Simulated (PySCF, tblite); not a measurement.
Isomers of C8H11P. All values are computed: GFN2-xTB (tblite) harmonic vibrations without scaling, gas phase. The method is semi-empirical: single wavenumbers can be off by several per cent or more. Modes of hydrogen on phosphorus can be 10 to 20 % off. One conformer each.

Electronic energies: PBE0-D3(BJ)/def2-SVP at its own geometries (PySCF, gas phase).

| SMILES | electronic energy, lowest = 0 (kcal/mol) |
| --- | --- |
| C=Cc1c[pH]c(C)c1C | 32.4 |
| CPc1ccc(C)cc1 | 0.0 |
| C#CC[P@@]1(=C)C=C1CC | 130.0 |
| CC=C=PC1=CCCC1 | 49.5 |
| Cc1cpcc(C)c1C | 2.0 |

Q: How do GFN2-xTB zero-point energies change the relative energies?

A: 
```
              SMILES  ZPE (kcal/mol)  of it from modes above 1550 cm⁻¹  electronic (kcal/mol)  with ZPE, lowest = 0 (kcal/mol)  lowest mode (cm⁻¹)  rings
       CPc1ccc(C)cc1           100.8                              51.1                    0.0                              0.0                  8i      1
       Cc1cpcc(C)c1C           103.3                              47.6                    2.0                              4.4                  30      1
   C=Cc1c[pH]c(C)c1C           100.1                              51.5                   32.4                             31.7                  55      1
      CC=C=PC1=CCCC1           102.6                              52.2                   49.5                             51.2                  38      1
C#CC[P@@]1(=C)C=C1CC            97.3                              53.3                  130.0                            126.4                  25      1
```

The zero-point energies span 6.0 kcal/mol, from `C#CC[P@@]1(=C)C=C1CC` to `Cc1cpcc(C)c1C`. Slightly imaginary modes are left out of the zero-point energy: `CPc1ccc(C)cc1` 7.6i cm⁻¹. The order is unchanged.

Q: And how do the electronic energies of GFN2-xTB itself compare?

A: `CPc1ccc(C)cc1` 0.0; `Cc1cpcc(C)c1C` 1.4; `C=Cc1c[pH]c(C)c1C` 28.2; `CC=C=PC1=CCCC1` 44.9; `C#CC[P@@]1(=C)C=C1CC` 131.2 kcal/mol, lowest = 0. Against the energies above, taken from the same isomer `CPc1ccc(C)cc1`, the largest difference is 4.6 kcal/mol. The two levels were optimised apart and needn't hold the same conformer.

Wall-clock times with 20 atoms in the input: PBE0-D3(BJ)/def2-SVP geometry optimisation in PySCF (5 runs), 74 s to 8.4 min each. They ran on one thread of various Arm Neoverse and Intel Xeon processors. The hosts were shared with other jobs.
